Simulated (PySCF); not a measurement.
Ligand exchange on a metal centre used in film growth or etching (Zn Cl-N(CH3)2). All species are isolated molecules in the gas phase. One relaxed conformer stands for each flexible species; it need not be the lowest.

The HOMO from two functionals at the same geometries (TPSS-D3(BJ)/def2-SVP), both in PySCF: PBE-D3(BJ)/def2-TZVP and TPSSh-D3(BJ)/def2-TZVP. 

| species | PBE-D3(BJ)/def2-TZVP (eV) | TPSSh-D3(BJ)/def2-TZVP (eV) |
|---|---|---|
| 0 of 2 Cl replaced by N(CH3)2 ([Zn(Cl)2]) | -7.74 | -8.39 |
| 1 of 2 Cl replaced by N(CH3)2 ([Zn(Cl)(N(CH3)2)]) | -4.93 | -5.47 |
| 2 of 2 Cl replaced by N(CH3)2 ([Zn(N(CH3)2)2]) | -4.50 | -5.03 |

Over these rows, drawn at random from the members with no instability flagged (it was tested for open shells, ions and some series alone), PBE minus TPSSh-D3(BJ): mean +0.57 eV, from +0.53 eV to +0.64 eV.
